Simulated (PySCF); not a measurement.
`N#C[C@H]1C=CCC1`, C6H7N

Cartesian coordinates in Å; atom numbers follow the order of the lines, from 1:
```xyz
14

N     2.8900   -0.7516    0.7058
C     2.0083   -0.3147    0.1235
C     0.8760    0.2296   -0.5899
C    -0.0399   -0.8979   -1.0050
C    -1.1373   -0.9267   -0.2703
C    -1.1699    0.1668    0.7545
C    -0.0102    1.0880    0.3425
H     1.2568    0.7975   -1.4453
H     0.2397   -1.5830   -1.7855
H    -1.9340   -1.6452   -0.3527
H    -1.0112   -0.2576    1.7497
H    -2.1265    0.6903    0.7667
H    -0.3915    1.9435   -0.2157
H     0.5492    1.4606    1.1994
```

Method: GIAO PBE0/pcSseg-1 magnetisability, rotational g tensor and spin-rotation constants, non-relativistic, gas phase (PySCF). Geometry: GFN2-xTB.

**Question.** Give the nuclear spin-rotation constants along the inertial axes (H = +C I·J) beside the isotropic shieldings.

**Answer.** Rotational constants 5.3584, 2.1880, 1.9164 GHz. A star marks the isotopologue with that one atom substituted, in its own axes.
| atom | isotope | Caa (kHz) | Cbb (kHz) | Ccc (kHz) | mean (kHz) | σ (ppm) |
| --- | --- | --- | --- | --- | --- | --- |
| N1 | 14N | 0.462 | 0.488 | 0.310 | 0.420 | -30.3 |
| H8 | 1H | -0.552 | -0.236 | 0.074 | -0.238 | 28.3 |
| H9 | 1H | -0.546 | 0.181 | -0.203 | -0.189 | 25.9 |
| H10 | 1H | -0.075 | -0.048 | -0.155 | -0.093 | 25.5 |
| H11 | 1H | -0.538 | -0.212 | 0.047 | -0.234 | 28.8 |
| H12 | 1H | 0.066 | -0.184 | -0.206 | -0.108 | 29.2 |
| H13 | 1H | -0.461 | -0.187 | -0.027 | -0.225 | 29.5 |
| H14 | 1H | -0.387 | -0.034 | -0.184 | -0.202 | 29.4 |
| C2 | 13C* | 0.708 | 0.997 | 0.619 | 0.775 | 61.7 |
| C3 | 13C* | 0.902 | 0.321 | 0.357 | 0.526 | 151.4 |
| C4 | 13C* | 1.398 | 1.032 | 0.422 | 0.951 | 52.9 |
| C5 | 13C* | 1.663 | 1.051 | 0.394 | 1.036 | 42.5 |
| C6 | 13C* | 0.975 | 0.307 | 0.348 | 0.543 | 150.7 |
| C7 | 13C* | 0.839 | 0.324 | 0.354 | 0.505 | 154.1 |

For the geometry as given, no vibrational averaging.

**Question.** How do the rotational constants and the g tensor change when H8, H9, H10, H11, H12, H13, H14 are replaced by deuterium?

**Answer.** Constants 4.2561, 1.9832, 1.7177 GHz; g -0.0159, -0.0251, -0.0127, against -0.0182, -0.0271, -0.0144 before.

Cost: the PySCF run behind this (14 atoms in its input) took 18 s of wall time on one thread of Arm Neoverse V1, with a peak memory of 0.76 GiB. The host was shared, so the time is rough.
